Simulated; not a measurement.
Results of a calculation; reference values are marked as such.
Cf LXV, configuration [Ar] 3d10 4s2 4p4. Level of theory: scalar-relativistic Kohn-Sham, SCAN, spin-polarised, spherical densities, finite nucleus; open shells are filled with parallel spins first (spin-orbit coupling, left out, can overturn this in heavy ions); meta-GGA in the generalised Kohn-Sham scheme; Fermi nuclear charge, rms radius 5.84 fm (estimated from 0.836 A^(1/3) + 0.57 fm) (a radial shooting solver on a logarithmic mesh with Libxc functionals).

Unscreened Slater integrals over Kohn-Sham orbitals (hartree). They are taken over the spin-up orbitals.

integral     value
F0(4p,4p)   3.2392
F2(4p,4p)   1.6728
F0(4p,4s)   3.3168
G1(4p,4s)   2.2044
F0(4p,3d)   4.0854
F2(4p,3d)   1.2153
G1(4p,3d)  0.39156
G3(4p,3d)  0.40055
F0(4s,4s)   3.4050
F0(4s,3d)   4.2342
G2(4s,3d)  0.42836
F0(3d,3d)   7.2662
F2(3d,3d)   3.7315
F4(3d,3d)   2.4080

Derived for the open shells (J is the average intra-shell exchange parameter used in DFT+U). 4p: J = F2/5 = 0.3346 hartree.

The run behind this took 0.17 s of wall time on one thread (processor not recorded).
